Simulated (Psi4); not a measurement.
C₄H₉, doublet, geometry from GFN2-xTB. Base run: Psi4 1.11 with B3LYP/6-31G.

Input for Psi4:
```
memory 2 GB

molecule {
0 2
C     0.00343895    0.02707874    0.36145372
H     0.01593184   -0.10399431    1.46074042
C     0.00475813    1.46920007    0.05225443
H    -0.91648563    2.00955334   -0.04081729
H     0.92724045    2.01071965   -0.02101528
C     1.25810793   -0.66327342   -0.18430821
H     1.28125383   -0.59348488   -1.26953638
H     2.15523034   -0.19293024    0.21094343
H     1.26733551   -1.71452144    0.09490627
C    -1.26527340   -0.65633136   -0.15779662
H    -1.31206581   -0.58413275   -1.24212382
H    -1.27317201   -1.70816785    0.11918081
H    -2.15145821   -0.18308581    0.25810204
}

set {
  basis 6-31g
  reference uks
}

energy('b3lyp')
print_variables()
```

Variants of this job, named by their change:

```tsv
change	E (Eh)	SCF-reference dipole (D)	SCF-reference <S^2>	core-seconds (rough)	outcome
base	-157.74809	0.20	0.753	10	converged
functional = m06	-157.61126	0.21	0.755	10	converged
functional = bhhlyp	-157.63262	0.17	0.755	10	converged
functional = b2plyp	-157.47058	-	0.756	9	converged
functional = svwn	-156.84505	0.27	0.752	7	converged
functional = blyp	-157.63447	0.23	0.753	10	converged
functional = tpss	-157.77473	0.21	0.754	20	converged
functional = pw6b95	-157.94184	0.21	0.753	20	converged
functional = bp86	-157.73652	0.23	0.753	7	converged
functional = hse06	-157.55754	0.19	0.754	20	converged
functional = revpbe	-157.69432	0.22	0.753	10	converged
functional = wb97m-v	-	-	-	-	cut at the time limit
functional = m06-l	-157.71809	0.22	0.756	20	converged
```

Absolute energies of different levels of theory aren't comparable as measures of quality.

Open shells are given as the SCF converged; they aren't shown to be the lowest states, and a large step between rows can be another state.
